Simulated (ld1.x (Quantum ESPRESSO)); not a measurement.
## LDA (PZ) TM dataset for iron (Fe), fully relativistic all-electron reference.

Input for ld1.x (Quantum ESPRESSO) 7.5:

```
&input
   title='Fe', zed=26., rel=2, dft='PZ', iswitch=3,
   config='[Ar] 3d6.5 4s1.5 4p0', rel_dist='average',
   nld=5, rlderiv=1.50, eminld=-9.0, emaxld=5.0, deld=0.04
 /
 &inputp
   pseudotype=2, tm=.true., lloc=1,
   nlcc=.true., new_core_ps=.true.,
   file_pseudopw='Fe.UPF', file_wfcaegen='ae.wfc', file_wfcncgen='nc.wfc', file_beta='beta', file_chi='chi'
 /
3
3S  1  0   2.00   0.00  1.35  1.35  0.0
3D  3  2   6.50   0.00  0.95  0.95  0.0
3P  2  1   6.00   0.00  0.90  0.90  0.0
 &test
   configts(1)='3s2 3p6 3d6.5 4s1.5 4p0'
 /
```

Command:

```bash
ld1.x < Fe.in > Fe.out
```

Resulting log (shortened: banner, matrices, multipoles, cross overlaps and the repeated all-electron block are left out):

```
Program LD1 v.7.5
     --------------------------- All-electron run ----------------------------

     Fe
     dirac relativistic calculation

     atomic number is 26.00
     dft =PZ   lsd =0 sic =0 latt =0  beta=0.20 tr2=1.0E-14
     Exchange-correlation= PZ
                           (   1   1   0   0   0   0   0)
     mesh =1191 r(mesh) = 101.18024 a.u. xmin = -7.00 dx = 0.01250
     1 Ry =  13.60569312 eV, c = 137.03599908

     n l j   nl                  e(Ry)          e(Ha)          e(eV)
     Spin orbit split results
     1 0 0.5 1S 1( 2.00)      -512.9711      -256.4855     -6979.3272
     2 0 0.5 2S 1( 2.00)       -59.8936       -29.9468      -814.8946
     2 1 0.5 2P 1( 2.00)       -51.6968       -25.8484      -703.3714
     2 1 1.5 2P 1( 4.00)       -50.7816       -25.3908      -690.9186
     3 0 0.5 3S 1( 2.00)        -6.6911        -3.3456       -91.0371
     3 1 0.5 3P 1( 2.00)        -4.3045        -2.1522       -58.5651
     3 1 1.5 3P 1( 4.00)        -4.1912        -2.0956       -57.0242
     3 2 1.5 3D 1( 2.60)        -0.4276        -0.2138        -5.8177
     3 2 2.5 3D 1( 3.90)        -0.4169        -0.2085        -5.6729
     4 0 0.5 4S 1( 1.50)        -0.3638        -0.1819        -4.9503
     4 1 0.5 4P 1( 0.00)        -0.0890        -0.0445        -1.2106
     4 1 1.5 4P 1( 0.00)        -0.0860        -0.0430        -1.1704
     Averaged results
     1 0     1S 1( 2.00)      -512.9711      -256.4855     -6979.3272
     2 0     2S 1( 2.00)       -59.8936       -29.9468      -814.8946
     2 1     2P 1( 6.00)       -51.0867       -25.5433      -695.0695
     3 0     3S 1( 2.00)        -6.6911        -3.3456       -91.0371
     3 1     3P 1( 6.00)        -4.2290        -2.1145       -57.5378
     3 2     3D 1( 6.50)        -0.4212        -0.2106        -5.7308
     4 0     4S 1( 1.50)        -0.3638        -0.1819        -4.9503
     4 1     4P 1( 0.00)        -0.0870        -0.0435        -1.1838

     final scf error:  2.1E-15 reached in  28 iterations

     Etot =   -2540.477199 Ry,   -1270.238599 Ha,  -34564.953153 eV

     Ekin =    2574.570522 Ry,    1287.285261 Ha,   35028.816442 eV
     Encl =   -6089.045135 Ry,   -3044.522567 Ha,  -82845.679515 eV
     Eh   =    1080.752659 Ry,     540.376329 Ha,   14704.389017 eV
     Exc  =    -106.755244 Ry,     -53.377622 Ha,   -1452.479096 eV

     normalization and overlap integrals

     s(1S/1S) =  1.000000  <r> =   0.0586  <r2> =    0.0046  r(max) =   0.0385
     s(2S/2S) =  1.000000  <r> =   0.2674  <r2> =    0.0845  r(max) =   0.2241
     s(2P/2P) =  1.000000  <r> =   0.2337  <r2> =    0.0672  r(max) =   0.1790
     s(2P/2P) =  1.000000  <r> =   0.2368  <r2> =    0.0689  r(max) =   0.1812
     s(3S/3S) =  1.000000  <r> =   0.8142  <r2> =    0.7669  r(max) =   0.6990
     s(3P/3P) =  1.000000  <r> =   0.8561  <r2> =    0.8673  r(max) =   0.7078
     s(3P/3P) =  1.000000  <r> =   0.8659  <r2> =    0.8873  r(max) =   0.7167
     s(3D/3D) =  1.000000  <r> =   1.1959  <r2> =    1.9860  r(max) =   0.7078
     s(3D/3D) =  1.000000  <r> =   1.2049  <r2> =    2.0193  r(max) =   0.7167
     s(4S/4S) =  1.000000  <r> =   3.0650  <r2> =   10.9728  r(max) =   2.4398
     s(4P/4P) =  1.000000  <r> =   4.5699  <r2> =   25.2196  r(max) =   3.4622
     s(4P/4P) =  1.000000  <r> =   4.6282  <r2> =   25.8663  r(max) =   3.5057

     ------------------------ End of All-electron run ------------------------

     --------------------- Generating NC pseudopotential ---------------------

      Generating local pot.: lloc=1, j= 0.50, matching radius rcloc =   0.9000

      Generating local pot.: lloc=1, j= 1.50, matching radius rcloc =   0.9000

      Computing core charge for nlcc:

       r > 0.39 : true rho core
      Core charge pseudized with two Bessel functions
      Integrated core pseudo-charge :   8.54

     Fully relativistic calculation: |psi|^2

     Wfc 3S LC norm =  0.99965236 SC norm =  0.00034620 missing  0.00000144

     Wfc 3D LC norm =  0.99981944 SC norm =  0.00018038 missing  0.00000018

     Wfc 3D LC norm =  0.99982114 SC norm =  0.00016757 missing  0.00001129

      Wfc   3S  rcut= 1.339  Using Troullier-Martins method

      Wfc   3D  rcut= 0.944  Using Troullier-Martins method

      Wfc   3D  rcut= 0.944  Using Troullier-Martins method

     ------------------- End of pseudopotential generation -------------------

     Computing logarithmic derivative in   1.50783
     Computing logarithmic derivative in   1.50783
     Computing the partial wave expansion
     R is outside the sphere for l=    0 j= 0.50
       no projector for channel:   1
       no projector for channel:   1
     R is outside the sphere for l=    2 j= 1.50
     R is outside the sphere for l=    2 j= 2.50

     ---------------------- Testing the pseudopotential ----------------------

     Fe
     dirac relativistic calculation

     atomic number is 26.00   valence charge is 16.00
     dft =PZ   lsd =0 sic =0 latt =0  beta=0.20 tr2=1.0E-14
     mesh =1191 r(mesh) = 101.18024 xmin = -7.00 dx = 0.01250

     n l  j  nl             e AE (Ry)       e PS (Ry)    De AE-PS (Ry)
     1 0 0.5 3S   1( 2.00)       -6.69110       -6.69110       -0.00000
     2 1 0.5 3P   1( 2.00)       -4.30446       -4.22862       -0.07584  !
     2 1 1.5 3P   1( 4.00)       -4.19120       -4.22862        0.03742  !
     3 2 1.5 3D   1( 2.60)       -0.42759       -0.42744       -0.00015
     3 2 2.5 3D   1( 3.90)       -0.41695       -0.41700        0.00005
     2 0 0.5 4S   1( 1.50)       -0.36384       -0.38871        0.02488  !
     3 1 0.5 4P   1( 0.00)       -0.08898       -0.08736       -0.00162
     3 1 1.5 4P   1( 0.00)       -0.08602       -0.08736        0.00134

     eps = 8.6E-15  iter = 15

     Etot =   -2540.477199 Ry,   -1270.238599 Ha,  -34564.953153 eV
     Etotps =  -283.590967 Ry,    -141.795483 Ha,   -3858.451667 eV

     Ekin =     134.871468 Ry,      67.435734 Ha,    1835.019803 eV
     Encl =    -550.310093 Ry,    -275.155046 Ha,   -7487.350246 eV
     Ehrt =     213.931152 Ry,     106.965576 Ha,    2910.681609 eV
     Ecxc =     -63.799019 Ry,     -31.899510 Ha,    -868.029875 eV
     (Ecc =     -34.459890 Ry,     -17.229945 Ha,    -468.850693 eV)
     Epseu=     -18.284475 Ry,      -9.142238 Ha,    -248.772958 eV

     ---------------------- End of pseudopotential test ----------------------
```

A Bessel basis up to 400 Ry misses an occupied level by 1.78 Ry, so cutoffs and ghosts were not judged. The potential misses its own reference levels by up to 1.0 eV, so it is not fit for use. ld1.x takes every shell without a wave as core, so the model core holds the 4s electrons as well and exchange and correlation see them twice. This cancels in the reference configuration, but the file is broken for other ones, and its errors say nothing about a proper core correction.

Generation and configuration tests took about 1.3 s on one core of a shared server CPU.

Transferability test of the new file with ld1.x, input:

```
&input
   title='Fe', zed=26., rel=2, dft='PZ', iswitch=2,
   config='[Ar] 3d6.5 4s1.5 4p0', rel_dist='average'
 /
 &test
   file_pseudo='Fe.UPF', nconf=8,
   configts(1)='3s2 3p6 3d6.5 4s1.5 4p0',
   configts(2)='3s2 3p6 3d6 4s2 4p0',
   configts(3)='3s2 3p6 3d6 4s1 4p0',
   configts(4)='3s2 3p6 3d6 4s0 4p0',
   configts(5)='3s2 3p6 3d4 4s0 4p0',
   configts(6)='3s2 3p6 3d6 4s1.5 4p0',
   configts(7)='3s2 3p6 3d5 4s2 4p0',
   configts(8)='3s2 3p6 3d6 4s1 4p1'
 /
```

```bash
ld1.x < Fe.test.in > Fe.test.out
```

Pseudopotential blocks of its output, shortened (energy terms left out):

```
     ---------------------- Testing the pseudopotential ----------------------

     n l  j  nl             e AE (Ry)       e PS (Ry)    De AE-PS (Ry)
     1 0 0.5 3S   1( 2.00)       -6.69110       -6.69110       -0.00000
     2 1 0.5 3P   1( 2.00)       -4.30446       -4.22862       -0.07584  !
     2 1 1.5 3P   1( 4.00)       -4.19120       -4.22862        0.03742  !
     3 2 1.5 3D   1( 2.60)       -0.42759       -0.42744       -0.00015
     3 2 2.5 3D   1( 3.90)       -0.41695       -0.41700        0.00005
     2 0 0.5 4S   1( 1.50)       -0.36384       -0.38871        0.02488  !
     3 1 0.5 4P   1( 0.00)       -0.08898       -0.08736       -0.00161
     3 1 1.5 4P   1( 0.00)       -0.08602       -0.08736        0.00134

     eps = 7.7E-15  iter = 16

     Etot =   -2540.477199 Ry,   -1270.238600 Ha,  -34564.953156 eV
     Etotps =  -283.590971 Ry,    -141.795486 Ha,   -3858.451725 eV

     ---------------------- End of pseudopotential test ----------------------

          ---------------------- Testing the pseudopotential ----------------------

     n l  j  nl             e AE (Ry)       e PS (Ry)    De AE-PS (Ry)
     1 0 0.5 3S   1( 2.00)       -6.87141       -6.85990       -0.01151  !
     2 1 0.5 3P   1( 2.00)       -4.48004       -4.39251       -0.08753  !
     2 1 1.5 3P   1( 4.00)       -4.36585       -4.39251        0.02666  !
     3 2 1.5 3D   1( 2.40)       -0.57642       -0.56539       -0.01103  !
     3 2 2.5 3D   1( 3.60)       -0.56517       -0.55438       -0.01079  !
     2 0 0.5 4S   1( 2.00)       -0.40338       -0.42585        0.02247  !
     3 1 0.5 4P   1( 0.00)       -0.10787       -0.10202       -0.00585  !
     3 1 1.5 4P   1( 0.00)       -0.10435       -0.10202       -0.00233

     eps = 6.5E-15  iter = 17

     Etot =   -2540.422167 Ry,   -1270.211084 Ha,  -34564.204410 eV
     Etotps =  -283.550366 Ry,    -141.775183 Ha,   -3857.899262 eV
     dEtot_ae =       0.055032 Ry
     dEtot_ps =       0.040605 Ry,   Delta E=       0.014427 Ry

     ---------------------- End of pseudopotential test ----------------------

          ---------------------- Testing the pseudopotential ----------------------

     n l  j  nl             e AE (Ry)       e PS (Ry)    De AE-PS (Ry)
     1 0 0.5 3S   1( 2.00)       -7.50385       -7.52346        0.01961  !
     2 1 0.5 3P   1( 2.00)       -5.11303       -5.05558       -0.05745  !
     2 1 1.5 3P   1( 4.00)       -4.99902       -5.05558        0.05655  !
     3 2 1.5 3D   1( 2.40)       -1.20277       -1.22113        0.01836  !
     3 2 2.5 3D   1( 3.60)       -1.19135       -1.20993        0.01858  !
     2 0 0.5 4S   1( 1.00)       -0.92851       -0.98792        0.05941  !
     3 1 0.5 4P   1( 0.00)       -0.55898       -0.58056        0.02159  !
     3 1 1.5 4P   1( 0.00)       -0.55254       -0.58056        0.02803  !

     eps = 9.6E-15  iter = 14

     Etot =   -2539.762068 Ry,   -1269.881034 Ha,  -34555.223302 eV
     Etotps =  -282.850321 Ry,    -141.425161 Ha,   -3848.374671 eV
     dEtot_ae =       0.715131 Ry
     dEtot_ps =       0.740650 Ry,   Delta E=      -0.025519 Ry

     ---------------------- End of pseudopotential test ----------------------

          ---------------------- Testing the pseudopotential ----------------------

     n l  j  nl             e AE (Ry)       e PS (Ry)    De AE-PS (Ry)
     1 0 0.5 3S   1( 2.00)       -8.23386       -8.29350        0.05964  !
     2 1 0.5 3P   1( 2.00)       -5.84321       -5.82348       -0.01973  !
     2 1 1.5 3P   1( 4.00)       -5.72935       -5.82348        0.09413  !
     3 2 1.5 3D   1( 2.40)       -1.92028       -1.97638        0.05609  !
     3 2 2.5 3D   1( 3.60)       -1.90861       -1.96488        0.05627  !
     2 0 0.5 4S   1( 0.00)       -1.49664       -1.61894        0.12230  !
     3 1 0.5 4P   1( 0.00)       -1.05903       -1.14078        0.08175  !
     3 1 1.5 4P   1( 0.00)       -1.04948       -1.14078        0.09131  !

     eps = 1.4E-15  iter = 10

     Etot =   -2538.549910 Ry,   -1269.274955 Ha,  -34538.731052 eV
     Etotps =  -281.551661 Ry,    -140.775831 Ha,   -3830.705500 eV
     dEtot_ae =       1.927289 Ry
     dEtot_ps =       2.039310 Ry,   Delta E=      -0.112021 Ry

     ---------------------- End of pseudopotential test ----------------------

          ---------------------- Testing the pseudopotential ----------------------

     n l  j  nl             e AE (Ry)       e PS (Ry)    De AE-PS (Ry)
     1 0 0.5 3S   1( 2.00)      -11.16688      -11.24338        0.07649  !
     2 1 0.5 3P   1( 2.00)       -8.74191       -8.72179       -0.02012  !
     2 1 1.5 3P   1( 4.00)       -8.62052       -8.72179        0.10127  !
     3 2 1.5 3D   1( 1.60)       -4.68740       -4.74553        0.05813  !
     3 2 2.5 3D   1( 2.40)       -4.67263       -4.73107        0.05844  !
     2 0 0.5 4S   1( 0.00)       -3.21035       -3.44717        0.23681  !
     3 1 0.5 4P   1( 0.00)       -2.60625       -2.73210        0.12585  !
     3 1 1.5 4P   1( 0.00)       -2.58741       -2.73210        0.14469  !

     eps = 1.3E-15  iter = 10

     Etot =   -2532.088985 Ry,   -1266.044492 Ha,  -34450.825690 eV
     Etotps =  -274.972554 Ry,    -137.486277 Ha,   -3741.192193 eV
     dEtot_ae =       8.388214 Ry
     dEtot_ps =       8.618417 Ry,   Delta E=      -0.230203 Ry

     ---------------------- End of pseudopotential test ----------------------

          ---------------------- Testing the pseudopotential ----------------------

     n l  j  nl             e AE (Ry)       e PS (Ry)    De AE-PS (Ry)
     1 0 0.5 3S   1( 2.00)       -7.17345       -7.17680        0.00335
     2 1 0.5 3P   1( 2.00)       -4.78239       -4.70933       -0.07306  !
     2 1 1.5 3P   1( 4.00)       -4.66830       -4.70933        0.04103  !
     3 2 1.5 3D   1( 2.40)       -0.87612       -0.87920        0.00308
     3 2 2.5 3D   1( 3.60)       -0.86480       -0.86811        0.00331
     2 0 0.5 4S   1( 1.50)       -0.65717       -0.69664        0.03946  !
     3 1 0.5 4P   1( 0.00)       -0.32238       -0.32830        0.00592  !
     3 1 1.5 4P   1( 0.00)       -0.31737       -0.32830        0.01093  !

     eps = 1.1E-15  iter = 15

     Etot =   -2540.157868 Ry,   -1270.078934 Ha,  -34560.608440 eV
     Etotps =  -283.270687 Ry,    -141.635344 Ha,   -3854.094043 eV
     dEtot_ae =       0.319331 Ry
     dEtot_ps =       0.320284 Ry,   Delta E=      -0.000953 Ry

     ---------------------- End of pseudopotential test ----------------------

          ---------------------- Testing the pseudopotential ----------------------

     n l  j  nl             e AE (Ry)       e PS (Ry)    De AE-PS (Ry)
     1 0 0.5 3S   1( 2.00)       -7.98041       -7.96476       -0.01565  !
     2 1 0.5 3P   1( 2.00)       -5.57677       -5.48261       -0.09415  !
     2 1 1.5 3P   1( 4.00)       -5.46005       -5.48261        0.02256  !
     3 2 1.5 3D   1( 2.00)       -1.61107       -1.59450       -0.01657  !
     3 2 2.5 3D   1( 3.00)       -1.59839       -1.58216       -0.01624  !
     2 0 0.5 4S   1( 2.00)       -1.05123       -1.10161        0.05038  !
     3 1 0.5 4P   1( 0.00)       -0.64370       -0.64601        0.00230
     3 1 1.5 4P   1( 0.00)       -0.63583       -0.64601        0.01017  !

     eps = 4.4E-15  iter = 14

     Etot =   -2539.358241 Ry,   -1269.679120 Ha,  -34549.728956 eV
     Etotps =  -282.498742 Ry,    -141.249371 Ha,   -3843.591189 eV
     dEtot_ae =       1.118958 Ry
     dEtot_ps =       1.092229 Ry,   Delta E=       0.026729 Ry

     ---------------------- End of pseudopotential test ----------------------

          ---------------------- Testing the pseudopotential ----------------------

     n l  j  nl             e AE (Ry)       e PS (Ry)    De AE-PS (Ry)
     1 0 0.5 3S   1( 2.00)       -6.99824       -7.00195        0.00371
     2 1 0.5 3P   1( 2.00)       -4.60699       -4.53335       -0.07363  !
     2 1 1.5 3P   1( 4.00)       -4.49288       -4.53335        0.04047  !
     3 2 1.5 3D   1( 2.40)       -0.69912       -0.70116        0.00204
     3 2 2.5 3D   1( 3.60)       -0.68777       -0.69002        0.00225
     2 0 0.5 4S   1( 1.00)       -0.48248       -0.51425        0.03177  !
     3 1 0.5 4P   1( 0.33)       -0.16843       -0.16253       -0.00591  !
     3 1 1.5 4P   1( 0.67)       -0.16432       -0.16253       -0.00179

     eps = 6.8E-15  iter = 14

     Etot =   -2540.115155 Ry,   -1270.057578 Ha,  -34560.027302 eV
     Etotps =  -283.212545 Ry,    -141.606272 Ha,   -3853.302970 eV
     dEtot_ae =       0.362044 Ry
     dEtot_ps =       0.378426 Ry,   Delta E=      -0.016383 Ry

     ---------------------- End of pseudopotential test ----------------------
```
